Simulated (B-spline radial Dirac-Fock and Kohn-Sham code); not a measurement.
# The Po-like isoelectronic sequence (84 electrons), Z = 84 to 94

Calculated with a radial finite-basis atomic code, using relaxed Dirac-Fock hole states (ΔSCF) with Breit and QED corrections and a finite nucleus. Binding energies in eV, tabulated ground configurations. No correlation.

```tsv
ion	configuration	2s	3p3/2	4f5/2	6s	outermost level	NIST ionisation energy
Po	[Xe] 4f14 5d10 6s2 6p4	16941.8	3306.1	190.8	21.03	8.58 (6p)	8.41807
At⁺	[Xe] 4f14 5d10 6s2 6p4	17505.1	3433.3	223.0	32.77	18.10 (6p)	17.88 ± 0.02
Rn²⁺	[Xe] 4f14 5d10 6s2 6p4	18083.0	3564.7	257.8	46.01	29.12 (6p)	29.4 ± 1
Fr³⁺	[Xe] 4f14 5d10 6s2 6p4	18676.9	3700.0	295.0	60.60	41.45 (6p)	39.1 ± 1.7
Ra⁴⁺	[Xe] 4f14 5d10 6s2 6p4	19286.3	3839.1	334.3	76.44	54.98 (6p)	52.9 ± 1.9
Ac⁵⁺	[Xe] 4f14 5d10 6s2 6p4	19912.0	3982.0	375.8	93.47	69.65 (6p)	67 ± 2
Th⁶⁺	[Xe] 4f14 5d10 6s2 6p4	?	?	?	?	?	?
Pa⁷⁺	[Xe] 4f14 5d10 6s2 6p4	21211.8	4278.7	464.8	131.0	102.2 (6p)	98.9 ± 2.1
U⁸⁺	[Xe] 4f14 5d10 6s2 6p4	21885.9	4432.5	512.2	151.4	120.0 (6p)	116 ± 2.2
Np⁹⁺	[Xe] 4f14 5d10 5f1 6s2 6p3	22574.7	4584.3	556.3	169.4	128.1 (5f)	–
Pu¹⁰⁺	[Xe] 4f14 5d10 5f2 6s2 6p2	23278.2	4738.9	601.6	188.1	148.3 (5f)	159 ± 8
```

Q: Fill in the row of Th⁶⁺.

A: 2s 20553.0, 3p3/2 4128.5, 4f5/2 419.3, 6s 111.7, outermost 85.41 (6p), NIST 82 ± 2 eV.

NIST's values are for the lowest levels; a dash marks a value that is missing or belongs to another shell. Their kind here: measured, semi-empirical, theoretical. Where a p, d or f shell is open in either ion the computed value averages over both j values and all terms, while the table refers to the lowest levels; that difference holds spin-orbit splitting (largest in heavy or highly charged ions), term energies where several electrons share open shells, and correlation, and it can reach 10 % or more.
